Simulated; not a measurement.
One change: `[AlH2][PH][SiH]1C[SiH2]1` becomes `[SeH][SiH]1C[SiH2]1`.

PBE0-D4/def2-TZVP geometries, multiplicity 1. Each molecule was computed in one conformer, which needn't be the lowest.

Scalar relativity is left out up to krypton. Spin–orbit coupling is left out; it splits and shifts lone-pair levels of the heavy atoms by tenths of an eV.

```csv
property,`[AlH2][PH][SiH]1C[SiH2]1`
size of the dipole moment (PBE/def2-TZVPP) / D,3.11
HOMO energy (PBE0/def2-TZVPP) / eV,-6.84
size of the dipole moment (ωB97M-V/def2-TZVPP) / D,3.12
LUMO energy (PBE/def2-TZVPP) / eV,-2.27
HOMO energy (B3LYP/def2-TZVPP) / eV,-6.63
HOMO–LUMO gap (ωB97M-V/def2-TZVPP) / eV,8.89
```

Q: Give the same properties after the change, and the shifts. (Best estimate.)

A: Computed: 
| property | `[SeH][SiH]1C[SiH2]1` | shift |
| --- | --- | --- |
| size of the dipole moment (PBE/def2-TZVPP) / D | 1.16 | -1.95 |
| HOMO energy (PBE0/def2-TZVPP) / eV | -6.84 | 0.00 |
| size of the dipole moment (ωB97M-V/def2-TZVPP) / D | 1.10 | -2.02 |
| LUMO energy (PBE/def2-TZVPP) / eV | -1.34 | 0.93 |
| HOMO energy (B3LYP/def2-TZVPP) / eV | -6.64 | -0.01 |
| HOMO–LUMO gap (ωB97M-V/def2-TZVPP) / eV | 10.12 | 1.23 |

Dipoles are sizes alone; their direction can turn.

Positive LUMOs are unbound, so they and the gaps depend on the basis.

B3LYP here is the variant with VWN-RPA as its local correlation; programs differ in this.

Wall-clock times of runs on species here (10 to 13 atoms): PBE0-D4/def2-TZVPP single point (2 runs), 4.2 to 5 s each; B97M-V/def2-TZVPP single point, 13 s; wB97M-V/def2-TZVPP single point (2 runs), 15 to 18 s each; PBE0-D4/def2-TZVP relaxation (2 runs), 46 to 69 s each; PBE0-D4/def2-TZVP vibrational analysis, 4.7 min. They ran on 4 threads of Arm Neoverse V1 or Arm Neoverse V2. The hosts were shared with other jobs. The program was a development build.
